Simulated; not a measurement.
Consider the substitution at a C–N bond: `CCCCNC` + `SB(Cl)Cl` → `CSB(Cl)Cl` + `CCCCN`.

Isolated molecules relaxed with PBE0-D4/def2-TZVP; ΔE leaves out vibrations. CBS: MP2 limit from def2 TZ/QZ plus the TZ coupled-cluster correction, frozen cores. DFT in def2-TZVPP. Each species was taken in one conformer, which may not be the lowest.

`CCCCNC`:

```xyz
19

C     2.213    0.400    0.536
C     1.459    0.666   -0.756
C     0.068    1.252   -0.546
C    -0.875    0.374    0.259
N    -1.044   -0.929   -0.345
C    -1.962   -1.776    0.381
H     3.233    0.063    0.334
H     1.725   -0.377    1.129
H     2.277    1.302    1.152
H     1.374   -0.267   -1.321
H     2.036    1.358   -1.379
H    -0.388    1.458   -1.523
H     0.148    2.221   -0.041
H    -0.474    0.223    1.268
H    -1.835    0.905    0.392
H    -1.361   -0.818   -1.301
H    -1.543   -2.007    1.365
H    -2.956   -1.325    0.545
H    -2.097   -2.721   -0.149
```

`SB(Cl)Cl`:

Z-matrix (Å, degrees):
```
B
S 1 1.787
Cl 1 1.747 2 122.7
Cl 1 1.746 2 117.5 3 -180.0
H 2 1.343 1 96.3 3 -0.1
```

`CSB(Cl)Cl`:

```xyz
8

C    -0.906   -0.723   -0.610
S     0.691    0.051   -0.946
B     1.125    0.837    0.586
Cl    0.116    0.779    2.016
Cl    2.643    1.705    0.640
H    -0.816   -1.458    0.188
H    -1.206   -1.220   -1.532
H    -1.648    0.027   -0.342
```

`CCCCN`:

Cartesian coordinates in Å:
```
C -0.251 1.700 -0.839
C -0.438 1.038 0.516
C 0.599 -0.036 0.821
C 0.597 -1.214 -0.140
N -0.706 -1.860 -0.173
H -0.407 0.992 -1.656
H 0.756 2.116 -0.944
H -0.963 2.517 -0.979
H -1.435 0.593 0.565
H -0.392 1.798 1.302
H 0.436 -0.414 1.839
H 1.602 0.407 0.820
H 0.820 -0.862 -1.152
H 1.419 -1.892 0.138
H -0.718 -2.614 -0.848
H -0.920 -2.269 0.729
```

Question: Is it downhill or uphill in electronic energy at CCSD(T)/CBS, and by how much? (Estimate.)

Answer: the program gave: Downhill: ΔE = -24.8 kJ/mol.

Question: What do these levels give: PBE-D4, r2SCAN, PBE0, HF/def2-QZVPP, MP2/def2-QZVPP, SCS-MP2/def2-QZVPP? (Estimate.)

Answer: Computed: PBE-D4 -24.7, r2SCAN -24.4, PBE0 -23.0, HF/def2-QZVPP -16.3, MP2/def2-QZVPP -27.0, SCS-MP2/def2-QZVPP -24.5 kJ/mol.

Largest T1 diagnostic among the species: 0.012.

In def2-TZVPP, CCSD(T) changes the Hartree–Fock value by −4.4 kJ/mol (the triples alone add −1.7 kJ/mol) and MP2 changes it by −8.3 kJ/mol.

Wall-clock times of runs on species here (5 to 19 atoms): PBE0-D4/def2-TZVPP single point (4 runs), 1.6 to 2.9 s each on 2 to 4 threads, plus one NVIDIA H100 GPU for one of the runs; MP2/def2-QZVPP single point (4 runs), 4.1 to 24 s each on 2 to 4 threads, plus one NVIDIA H100 GPU for one of the runs; PBE0-D4/def2-TZVP relaxation (4 runs), 9.5 to 24 s each on 2 to 4 threads, plus one NVIDIA H100 GPU for one of the runs; PBE0-D4/def2-TZVP vibrational analysis (2 runs), 34 to 97 s each on 4 threads. They ran on various AMD EPYC, Arm Neoverse and Intel Xeon processors. The hosts and some GPUs were shared, so the times are rough. The program was a development build.
